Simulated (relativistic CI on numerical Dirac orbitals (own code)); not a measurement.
## Energy levels of Mt XLIII

Computed by Dirac-Coulomb-Breit CI, orbitals from a KLI potential per configuration, a model potential for QED, unscaled Slater integrals (own radial code, finite nucleus).

Configurations in the expansion (outside the closed core [Kr] 4d10): 4f14 5s2 5p5, 4f14 5s 5p6, 4f14 5s2 5p4 5d, 4f14 5s2 5p4 5f, 4f14 5s 5p5 5d, 4f14 5s2 5p4 5g, 4f14 5s 5p5 5f, 4f14 5s2 5p3 5d 5f, 4f14 5s 5p5 5g, 4f14 5s2 5p4 6s, 4f13 5s2 5p6, 4f14 5p6 5d, 4f14 5s 5p4 5d2, 4f14 5s2 5p4 6p, 4f14 5p6 5f, 4f14 5s2 5p3 5f 6s, 4f14 5p6 6s, 4f14 5s 5p4 5d 6s, 4f14 5s2 5p4 6d, 4f14 5s 5p5 6s, 4f13 5s2 5p5 5d, 4f14 5s2 5p3 5f 5g, 4f14 5p6 5g, 4f14 5s 5p4 5d 5g, 4f14 5p5 5d2, 4f14 5p4 5d3, 4f14 5p4 5d2 5f, 4f14 5p4 5d2 5g, 4f14 5s2 5p3 5d 6s, 4f14 5s2 5p2 5d2 6s, 4f14 5s2 5p2 5d 5f 6s, 4f14 5s 5p3 5d2 6s, 4f14 5s2 5p2 5d 5g 6s, 4f14 5s 5p3 5d 5f 6s, 4f14 5s2 5p3 6s2, 4f14 5s2 5p2 5d 6s2, 4f14 5s2 5p2 5f 6s2, 4f14 5s 5p3 5d 6s2, 4f14 5s2 5p2 5g 6s2, 4f14 5s 5p3 5f 6s2. Double excitations out of closed p, d and f shells are left out; levels of such configurations are missing from the list, as are those of other unlisted configurations, and high levels can miss mixing partners. These lack a partner that the ground configuration has and come out too high: 4f14 5s2 5p4 6s, 4f13 5s2 5p6, 4f14 5s2 5p4 6p, 4f14 5s2 5p4 6d, 4f13 5s2 5p5 5d.

The lowest level is 4f14 5s2 5p5 2P°_3/2, with 100 % of that term; Hund's rules for 4f14 5s2 5p5 give 2P° with J = 3/2, in agreement.

```
No.        Configuration  Term     J   E (eV)    %  Landé g
  1         4f14 5s2 5p5   2P°   3/2    0.000  100    1.329
  2           5p4(3P) 5d    4D   3/2  151.975   34    1.187
  3           5p4(3P) 5d    4D   5/2  154.772   36    1.176
  4           5p4(3P) 5d    4P   1/2  155.056   50    1.715
  5           5p4(3P) 5d    2F   7/2  156.264   36    1.109
  6           5p4(1S) 5d    2D   3/2  164.092   66    0.832
  7           5p4(1D) 5d    2F   7/2  189.091   49    1.250
  8           5p4(3P) 5d    4F   9/2  190.046   67    1.257
  9           5p4(3P) 5d    2P   1/2  193.783   59    1.190
 10           5p4(1S) 5d    2D   5/2  201.228   55    1.211
 11           5p4(3P) 5d    2P   3/2  206.689   42    1.208
 12           5p4(3P) 5d    2D   5/2  210.319   61    1.186
 13         4f14 5s2 5p5   2P°   1/2  216.923  100    0.658
 14          4f14 5s 5p6    2S   1/2  326.462   90    1.999
 15           5p4(3P) 5d    4D   1/2  364.795   81    0.179
 16           5p4(3P) 5d    4F   3/2  369.022   34    0.932
 17           5p4(3P) 5d    4F   5/2  371.856   49    0.985
 18           5p4(1D) 5d    2G   7/2  372.879   59    1.006
 19           5p4(3P) 5d    2D   5/2  385.549   45    1.132
 20           5p4(1D) 5d    2S   1/2  385.893   33    1.781
 21           5p4(1D) 5d    2P   3/2  386.117   40    1.224
 22           5p4(1D) 5f   2F°   5/2  392.401   41    1.001
 23           5p4(1D) 5f   2D°   3/2  393.830   40    0.860
 24           5p4(3P) 5f   4F°   7/2  395.251   41    1.113
 25           5p4(3P) 5f   4D°   1/2  396.440   66    0.217
 26           5p4(3P) 5f   2G°   9/2  397.300   35    1.080
 27           5p4(3P) 5d    4D   7/2  403.706   46    1.305
 28           5p4(1D) 5f   2G°   9/2  404.051   51    1.188
 29           5p4(1S) 5f   2F°   5/2  404.106   58    0.943
 30           5p4(3P) 5f   4G°  11/2  405.179   67    1.210
 31           5p4(3P) 5d    2P   3/2  406.758   50    1.297
 32           5p4(3P) 5d    2F   5/2  408.360   46    1.128
 33           5p4(3P) 5f   2D°   3/2  408.507   46    1.043
 34           5p4(1D) 5d    2G   9/2  408.679   67    1.179
 35           5p4(1D) 5d    2D   5/2  410.850   51    1.270
 36           5p4(3P) 5f   2F°   7/2  412.426   57    1.114
 37           5p4(1D) 5d    2F   7/2  414.048   74    1.150
 38           5p4(3P) 5f   2D°   5/2  414.171   46    1.051
 39           5p4(1S) 5f   2F°   7/2  415.810   64    1.144
 40           5p4(3P) 5d    2D   3/2  428.686   65    0.881
 41           5p4(3P) 5d    2P   1/2  432.348   65    1.113
 42       4f14 5s 5p5 5d   4P°   1/2  478.032   90    2.405
 43           5p4(3P) 6s    4P   5/2  481.982   68    1.468
 44       4f14 5s 5p5 5d   4P°   3/2  482.829   55    1.453
 45           5p4(3P) 6s    2P   3/2  484.677   56    1.201
 46       4f14 5s 5p5 5d   4D°   5/2  486.248   43    1.238
 47       4f14 5s 5p5 5d   4F°   7/2  486.846   47    1.208
 48           5p4(1S) 6s    2S   1/2  490.819   65    2.003
 49       4f14 5s 5p5 5d   2P°   1/2  497.045   70    0.470
 50       4f14 5s 5p5 5d   2F°   5/2  498.191   62    0.977
 51       4f14 5s 5p5 5d   2D°   3/2  498.546   52    0.893
 52       4f14 5s 5p5 5d   4F°   9/2  516.135   99    1.327
 53       4f14 5s 5p5 5d   2D°   5/2  521.531   50    1.332
 54       4f14 5s 5p5 5d   4D°   7/2  523.780   60    1.314
 55       4f14 5s 5p5 5d   2D°   3/2  528.486   52    1.051
 56       4f14 5s 5p5 5d   2F°   7/2  533.199   73    1.181
 57       4f14 5s 5p5 5d   2D°   5/2  536.900   51    1.142
 58           5p4(3P) 6p   4P°   3/2  537.714   31    1.470
 59           5p4(3P) 6p   2D°   5/2  538.728   32    1.191
 60  5p3(2P°) 5d<3F°> 5f    4I   9/2  542.680   30    0.900
 61       4f14 5s 5p5 5d   2P°   1/2  544.034   68    0.638
 62  5p3(2P°) 5d<3D°> 5f    4H   7/2  544.337   32    0.871
 63           5p4(1S) 6p   2P°   1/2  546.308   69    0.660
 64  5p3(2P°) 5d<3P°> 5f    4G   5/2  547.679   50    0.608
 65       4f14 5s 5p5 5d   2P°   3/2  548.197   60    1.285
 66  5p3(2P°) 5d<1F°> 5f    2I  11/2  548.378   22    1.003
 67   4f14 5s2 5p3 5d 5f    4F   3/2  548.928   26    0.915
 68  5p3(2P°) 5d<3D°> 5f    4D   1/2  549.146   44    0.324
 69   4f14 5s2 5p3 5d 5f    2F   5/2  549.461   22    1.011
 70  5p3(2P°) 5d<1F°> 5f    2G   7/2  551.188   21    1.033
```

Energies count from the lowest computed level; ° marks odd parity. Percentages are summed over parent terms; the parents shown are those of the largest component, closed shells are left out there, and <> holds an intermediate term.

The mean weight of the leading LS term, summed over parents, in these 70 levels is 54 %, and that of the leading jj configuration (from the same eigenvectors) 97 %, so jj coupling describes them better and the LS labels are nominal.

At this charge energies of transitions that change n are usually good to better than 1 %, and those within a shell (Δn = 0) to a few per cent.

LS names give the leading component of a level, which can be under half, so a name can repeat, a term be missing and a line seem to break the LS rules.

Cost: the run behind this took 13 s of wall time on one thread of Arm Neoverse V1. The host was shared with other jobs.
